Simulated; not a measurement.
C3H9FSi (`CC[SiH](C)F`) at its PBE0-D4/def2-TZVP geometry, where that method's forces vanish. The species carries charge 0 and has multiplicity 1.

```xyz
14

C    -0.7675    1.4471    0.7901
C     0.5493    1.1012    0.0982
Si    0.8991   -0.7252   -0.0244
C    -0.4239   -1.6630   -0.9311
F     0.9868   -1.3166    1.4707
H    -0.9135    2.5278    0.8581
H    -1.6251    1.0366    0.2509
H    -0.7984    1.0464    1.8062
H     1.3905    1.5663    0.6246
H     0.5710    1.5138   -0.9181
H     2.2287   -0.9559   -0.6525
H    -1.3967   -1.5433   -0.4481
H    -0.5098   -1.3054   -1.9611
H    -0.1907   -2.7297   -0.9636
```

Problem. What forces (eV/Å) does ωB97M-V/def2-TZVPP give on these atoms in the Gaussian-basis code of the program? (Estimate.)

Solution. The calculation gave: 
```
C1  -0.186  0.059  0.098
C2   0.202 -0.035 -0.099
Si3  0.110  0.056 -0.211
C4  -0.026 -0.011 -0.007
F5  -0.002 -0.044  0.130
H6   0.008 -0.092 -0.003
H7   0.060  0.023  0.034
H8   0.003  0.025 -0.072
H9  -0.063 -0.032 -0.038
H10 -0.004 -0.026  0.069
H11 -0.151  0.030  0.065
H12  0.063 -0.007 -0.034
H13  0.004 -0.024  0.066
H14 -0.017  0.077  0.003
```

Wall times of runs on this molecule (14 atoms): PBE0-D4/def2-TZVPP single point, 1.3 s; B97M-V/def2-TZVPP single point, 3 s; wB97M-V/def2-TZVPP single point, 4.3 s; PBE0-D4/def2-TZVP relaxation, 8 s; PBE0-D4/def2-TZVP vibrational analysis, 81 s. They ran on 4 threads of AMD EPYC 9R45. The hosts were shared with other jobs. The program was a development build.
